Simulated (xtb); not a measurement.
Relaxation of Cl2Ge2H2 (drawn as [Cl][Ge][GeH2][Cl]). Method: GFN2-xTB in xtb 6.7.1.

```bash
xtb start.xyz --gfn 2 --chrg 0 --uhf 0 --ohess vtight --cycles 600 --iterations 500
```

```xyz
6

Ge     0.189340    -0.552049     0.459336
Ge     0.394294     0.415776    -1.720094
Cl    -0.423802     2.419999    -1.692049
Cl    -1.896287    -0.575871     1.040503
H      0.738299    -2.001462     0.436424
H      0.998220     0.293525     1.475785
```

Output:

```
   -------------------------------------------------
          |                Calculation Setup                |
           -------------------------------------------------

          program call               : xtb start.xyz --gfn 2 --chrg 0 --uhf 0 --ohess vtight --cycles 600 --iterations 500
          coordinate file            : start.xyz


           -------------------------------------------------
          |                 G F N 2 - x T B                 |
           -------------------------------------------------

        Reference                      10.1021/acs.jctc.8b01176
      * Hamiltonian:
        H0-scaling (s, p, d)           1.850000    2.230000    2.230000
        zeta-weighting                 0.500000
      * Dispersion:
        s8                             2.700000
        a1                             0.520000
        a2                             5.000000
        s9                             5.000000
      * Repulsion:
        kExp                           1.500000    1.000000
        rExp                           1.000000
      * Coulomb:
        alpha                          2.000000
        third order                    shell-resolved
        anisotropic                    true
        a3                             3.000000
        a5                             4.000000
        cn-shift                       1.200000
        cn-exp                         4.000000
        max-rad                        5.000000


          ...................................................
          :                      SETUP                      :
          :.................................................:
          :  # basis functions                  42          :
          :  # atomic orbitals                  38          :
          :  # shells                           14          :
          :  # electrons                        24          :
          :  max. iterations                   500          :
          :  Hamiltonian                  GFN2-xTB          :
          :  restarted?                      false          :
          :  GBSA solvation                  false          :
          :  PC potential                    false          :
          :  electronic temp.          300.0000000     K    :
          :  accuracy                    1.0000000          :
          :  -> integral cutoff          0.2500000E+02      :
          :  -> integral neglect         0.1000000E-07      :
          :  -> SCF convergence          0.1000000E-05 Eh   :
          :  -> wf. convergence          0.1000000E-03 e    :
          :  Broyden damping             0.4000000          :
          :  net charge                          0          :
          :  unpaired electrons                  0          :
          ...................................................

 iter      E             dE          RMSdq      gap      omega  full diag
   1    -14.0058042 -0.140058E+02  0.190E+01    1.30       0.0  T
   2    -14.0471181 -0.413139E-01  0.690E+00    2.12       1.0  T
   3    -14.0642316 -0.171135E-01  0.987E+00    1.37       1.0  T
   4    -14.0734602 -0.922861E-02  0.426E+00    1.80       1.0  T
   5    -14.0961462 -0.226861E-01  0.120E+00    1.65       1.0  T
   6    -14.0975416 -0.139540E-02  0.360E-01    1.72       1.0  T
   7    -14.0975679 -0.262471E-04  0.115E-01    1.72       1.0  T
   8    -14.0975763 -0.839942E-05  0.487E-02    1.72       1.0  T
   9    -14.0975775 -0.119494E-05  0.486E-02    1.72       1.0  T
  10    -14.0975796 -0.215968E-05  0.742E-03    1.72       5.5  T
  11    -14.0975797 -0.778270E-07  0.384E-03    1.72      10.6  T
  12    -14.0975797 -0.782831E-08  0.143E-03    1.72      28.5  T
  13    -14.0975797 -0.366283E-08  0.947E-04    1.72      43.1  T
  14    -14.0975797 -0.994666E-09  0.472E-04    1.72      86.5  T

   *** convergence criteria satisfied after 14 iterations ***

         #    Occupation            Energy/Eh            Energy/eV
      -------------------------------------------------------------
         1        2.0000           -1.0556160             -28.7248
       ...           ...                  ...                  ...
         6        2.0000           -0.4590541             -12.4915
         7        2.0000           -0.4536825             -12.3453
         8        2.0000           -0.4472438             -12.1701
         9        2.0000           -0.4459884             -12.1360
        10        2.0000           -0.4335270             -11.7969
        11        2.0000           -0.4253031             -11.5731
        12        2.0000           -0.3638096              -9.8998 (HOMO)
        13                         -0.3005883              -8.1794 (LUMO)
        14                         -0.2083795              -5.6703
        15                         -0.1705697              -4.6414
        16                         -0.1201953              -3.2707
        17                         -0.1102012              -2.9987
[...]
     1  32 Ge       3.366     0.171   178.013    24.442
     2  32 Ge       2.383     0.353   223.149    29.851
     3  17 Cl       0.816    -0.193   105.127    15.685
     4  17 Cl       1.528    -0.196   105.348    15.703
     5   1 H        0.914    -0.073     4.693     3.388
     6   1 H        0.915    -0.063     4.439     3.295

 Mol. C6AA /au·bohr⁶  :       2785.508841
 Mol. C8AA /au·bohr⁸  :     173555.459022
 Mol. α(0) /au        :         92.364798


Wiberg/Mayer (AO) data.
largest (>0.10) Wiberg bond orders for each atom

 ---------------------------------------------------------------------------
     #   Z sym  total        # sym  WBO       # sym  WBO       # sym  WBO
 ---------------------------------------------------------------------------
     1  32 Ge   2.738 --     5 H    0.869     6 H    0.861     4 Cl   0.578
                             2 Ge   0.416
     2  32 Ge   2.726 --     3 Cl   1.327     4 Cl   0.785     1 Ge   0.416
                             6 H    0.107
     3  17 Cl   1.376 --     2 Ge   1.327
     4  17 Cl   1.395 --     2 Ge   0.785     1 Ge   0.578
     5   1 H    0.995 --     1 Ge   0.869
     6   1 H    0.996 --     1 Ge   0.861     2 Ge   0.107
 ---------------------------------------------------------------------------

Topologies differ in total number of bonds
Writing topology from bond orders to xtbtopo.mol

molecular dipole:
                 x           y           z       tot (Debye)
 q only:        0.428      -0.477      -1.008
   full:       -0.025      -0.301      -1.157       3.038
molecular quadrupole (traceless):
                xx          xy          yy          xz          yz          zz
 q only:        0.321       0.703      -4.965       1.014       3.221       4.644
  q+dip:       -0.835       1.244      -4.028       0.195       4.209       4.863
   full:        2.126       0.752      -6.096       1.193       3.705       3.969

           -------------------------------------------------
          |                Geometry Summary                 |
           -------------------------------------------------

      molecular mass/u    :      218.1768570
   center of mass at/Å    :       -0.2379233       0.2331157      -0.6649476
  moments of inertia/u·Å² :        0.2054656E+03   0.4846555E+03   0.5322796E+03
rotational constants/cm⁻¹ :        0.8204603E-01   0.3478271E-01   0.3167064E-01

 * 3 selected distances

     #   Z          #   Z                                           value/Å
     2  32 Ge       3  17 Cl                                      2.1445822 (max)
     1  32 Ge       5   1 H                                       1.5725236
     1  32 Ge       6   1 H                                       1.5702285 (min)

 * 2 distinct bonds (by element types)

   Z      Z             #   av. dist./Å        max./Å        min./Å
   1 H   32 Ge          2     1.5713761     1.5725236     1.5702285
  17 Cl  32 Ge          1     2.1445822     2.1445822     2.1445822

           -------------------------------------------------
          |               Frequency Printout                |
           -------------------------------------------------
 projected vibrational frequencies (cm⁻¹)
eigval :       -0.00    -0.00    -0.00     0.00     0.00     0.00
eigval :       64.63   118.59   122.35   149.96   184.01   268.14
Molecule has no symmetry elements
It seems to be the C1 point group
eigval :      352.16   546.54   580.62   908.31  1551.54  1662.06
 reduced masses (amu)
   1: 54.43   2: 50.26   3: 61.39   4: 58.13   5: 42.22   6: 68.26   7: 46.69   8: 37.25
   9: 60.66  10: 18.86  11: 50.62  12: 46.21  13: 47.53  14:  1.88  15:  3.82  16:  2.46
  17:  1.85  18:  2.04
 IR intensities (km·mol⁻¹)
   1:  0.52   2:  0.30   3:  0.07   4:  0.03   5:  1.01   6:  0.48   7:  0.83   8:  3.92
   9:  2.46  10:  6.63  11: 31.68  12: 50.84  13: 62.66  14:  7.38  15: 66.83  16:563.34
  17:578.47  18:741.41
 Raman intensities (Ä⁴*amu⁻¹)
   1:  0.00   2:  0.00   3:  0.00   4:  0.00   5:  0.00   6:  0.00   7:  0.00   8:  0.00
   9:  0.00  10:  0.00  11:  0.00  12:  0.00  13:  0.00  14:  0.00  15:  0.00  16:  0.00
  17:  0.00  18:  0.00
 output can be read by thermo (or use thermo option).
 writing <g98.out> molden fake output.
 recommended (thermochemical) frequency scaling factor: 1.0
           -------------------------------------------------
          |             Thermodynamic Functions             |
           -------------------------------------------------

c1  symmetry found (for desy threshold:  0.10E+00) used in thermo

          ...................................................
          :                      SETUP                      :
          :.................................................:
          :  # frequencies                          12      :
          :  # imaginary freq.                       0      :
          :  linear?                             false      :
          :  only rotor calc.                    false      :
          :  symmetry                               c1      :
          :  rotational number                       1      :
          :  scaling factor                  1.0000000      :
          :  rotor cutoff                   50.0000000 cm⁻¹ :
          :  imag. cutoff                  -20.0000000 cm⁻¹ :
          :.................................................:

    mode    ω/cm⁻¹     T·S(HO)/kcal·mol⁻¹    T·S(FR)/kcal·mol⁻¹   T·S(vib)
   ------------------------------------------------------------------------
       1     64.63    -1.28519 ( 73.63%)    -0.98032 ( 26.37%)    -1.20479
       2    118.59    -0.93117 ( 96.94%)    -0.80059 (  3.06%)    -0.92717
       3    122.35    -0.91319 ( 97.29%)    -0.79134 (  2.71%)    -0.90988
       4    149.96    -0.79689 ( 98.78%)    -0.73110 (  1.22%)    -0.79609
       5    184.01    -0.68196 ( 99.46%)    -0.67048 (  0.54%)    -0.68190
       6    268.14    -0.47948 ( 99.88%)    -0.55897 (  0.12%)    -0.47958
   ------------------------------------------------------------------------

   temp. (K)  partition function   enthalpy   heat capacity  entropy
                                   cal/mol     cal/K/mol   cal/K/mol   J/K/mol
 298.15  VIB   124.                 2929.673     15.388     19.111
         ROT  0.556E+06              888.752      2.981     29.270
         INT  0.691E+08             3818.425     18.368     48.381
         TR   0.312E+28             1481.254      4.968     42.024
         TOT                        5299.6793    23.3366    90.4057   378.2577

       T/K    H(0)-H(T)+PV         H(T)/Eh          T*S/Eh         G(T)/Eh
   ------------------------------------------------------------------------
    298.15    0.844558E-02    0.232740E-01    0.429547E-01   -0.196807E-01
   ------------------------------------------------------------------------

         :::::::::::::::::::::::::::::::::::::::::::::::::::::
         ::                  THERMODYNAMIC                  ::
         :::::::::::::::::::::::::::::::::::::::::::::::::::::
         :: total free energy         -14.138620020309 Eh   ::
         ::.................................................::
         :: total energy              -14.118939296422 Eh   ::
         :: zero point energy           0.014828388433 Eh   ::
         :: G(RRHO) w/o ZPVE           -0.034509112319 Eh   ::
         :: G(RRHO) contrib.           -0.019680723886 Eh   ::
         :::::::::::::::::::::::::::::::::::::::::::::::::::::

optimized geometry written to: xtbopt.xyz


           -------------------------------------------------
          | TOTAL ENERGY              -14.118939296422 Eh   |
          | TOTAL ENTHALPY            -14.095665331392 Eh   |
          | TOTAL FREE ENERGY         -14.138620020309 Eh   |
          | GRADIENT NORM               0.000053174232 Eh/α |
          | HOMO-LUMO GAP               3.126929748755 eV   |
           -------------------------------------------------
```

Outcome: it rearranges (formed Ge2–Cl4); minimum. Bonds are judged by distance (1.2 times the sum of covalent radii, 1.32 for bridging hydrogen, 1.5 where pieces are held stiffly; atoms across a flat four-ring of two O, N, S or halogen bridges, and doubly bridged s-block atoms, are not joined).
